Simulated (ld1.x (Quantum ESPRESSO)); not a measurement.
Configuration tests for palladium (Pd) (ultrasoft)

ld1.x (Quantum ESPRESSO) 7.5 input, shortened:

```
&input
   title='Pd', zed=46., rel=2, dft='PZ', iswitch=3,
   config='[Kr] 4d9 5s0 5p0', rel_dist='average'
 /
 &inputp
   pseudotype=3, tm=.true., lloc=-1, rcloc=3.00,
   nlcc=.false.,
   which_augfun='PSQ', rmatch_augfun_nc=.true.
 /
6
5S  1  0   0.00   0.00  2.50  2.75  0.0
5S  1  0   0.00  -0.50  2.50  2.75  0.0
5P  2  1   0.00   0.00  3.35  3.60  0.0
5P  2  1   0.00   0.10  3.35  3.60  0.0
4D  3  2   9.00   0.00  0.95  1.15  0.0
4D  3  2   0.00  -0.75  0.95  1.15  0.0
 &test
   configts(1)='4d9 5s0 5p0'
 /
```

Open shells are filled in proportion to 2j + 1 (rel_dist='average').

Energies are relative to the spin-unpolarised reference configuration 4d9 5s0 5p0; without spin polarisation the order of configurations can differ from experiment. The frozen-core shift is the all-electron ΔE with the core orbitals held at their reference shape minus the fully relaxed ΔE.

```tsv
valence configuration	charge	ΔE all-electron (eV)	error AE − PS (meV)	frozen-core shift (meV)
4d10 5s0 5p0	0	-9.393	-3.4	+17
4d8 5s0 5p0	+2	21.082	-29	+60
4d7 5s0 5p0	+3	55.674	-186	+354
4d8 5s1 5p0	+1	4.408	-67	+51
4d9 5s1 5p0	0	-7.955	+0.6	+1.6
4d9.5 5s0 5p0	+0.5	-6.021	-2.0	+6.4
4d9 5s0 5p1	0	-4.076	-1.9	+0.4
```

Levels in the configuration 4d9 5s1 5p0:

```tsv
level	all-electron (eV)	pseudo (eV)
4d j=3/2	-7.188	-7.213
4d j=5/2	-6.715	-6.738
5s j=1/2	-4.660	-4.661
```

Run time: the calculation behind this needed 3.2 s on one thread (processor not recorded).
